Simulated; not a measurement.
Reaction (redistribution): `B[SiH](F)CC` + `C[Se]CC=N` → `B[SiH](F)CC=N` + `CC[Se]C`

Calculated with an electronic-structure code (gas phase, PBE0-D4/def2-TZVP geometries, no zero-point term in ΔE). CCSD(T)/CBS adds triple-zeta CCSD(T) − MP2 to the extrapolated MP2 energy (def2 sets, frozen cores). DFT in def2-TZVPP. B3LYP here is the variant with VWN-RPA as its local correlation; programs differ in this. For Se outer-core shells are correlated without core-valence functions, which leaves a few kJ/mol of doubt a bond. Scalar relativity is left out up to krypton. Each species was taken in one conformer, which may not be the lowest.

Problem. Is it downhill or uphill in electronic energy at CCSD(T)/CBS, and by how much? (Best estimate.)

Solution. Computed: Downhill: ΔE = -0.05 eV.

Problem. What do these levels give: r2SCAN-D4, PBE0-D4, B3LYP, MP2/def2-TZVPP, CCSD/def2-TZVPP, HF/CBS(def2)? (An estimate is asked.)

Solution. The calculation gave: r2SCAN-D4 -0.06, PBE0-D4 -0.05, B3LYP -0.10, MP2/def2-TZVPP -0.05, CCSD/def2-TZVPP -0.06, HF/CBS(def2) -0.15 eV.

Largest T1 diagnostic among the species: 0.012.

In def2-TZVPP, CCSD(T) changes the Hartree–Fock value by +0.10 eV (the triples alone add +0.02 eV) and MP2 changes it by +0.10 eV. The D4 term adds +0.04 eV with B3LYP and +0.02 eV with PBE0; it sums over pairs of atoms, weighted by their polarisabilities, and B3LYP, whose exchange is more repulsive, gets the larger term.

Wall-clock times of runs on species here (12 to 13 atoms): PBE0-D4/def2-TZVPP single point (4 runs), 2.7 to 3.6 s each; r2SCAN-D4/def2-TZVPP single point (4 runs), 4.1 to 5.5 s each; PBE0-D4/def2-TZVP vibrational analysis, 2.8 min; CCSD(T)/def2-TZVPP single point (4 runs), 3.1 to 13 min each. They ran on 4 threads of Arm Neoverse V1 or Arm Neoverse V2. The hosts were shared, so the times are rough. The program was a development build.
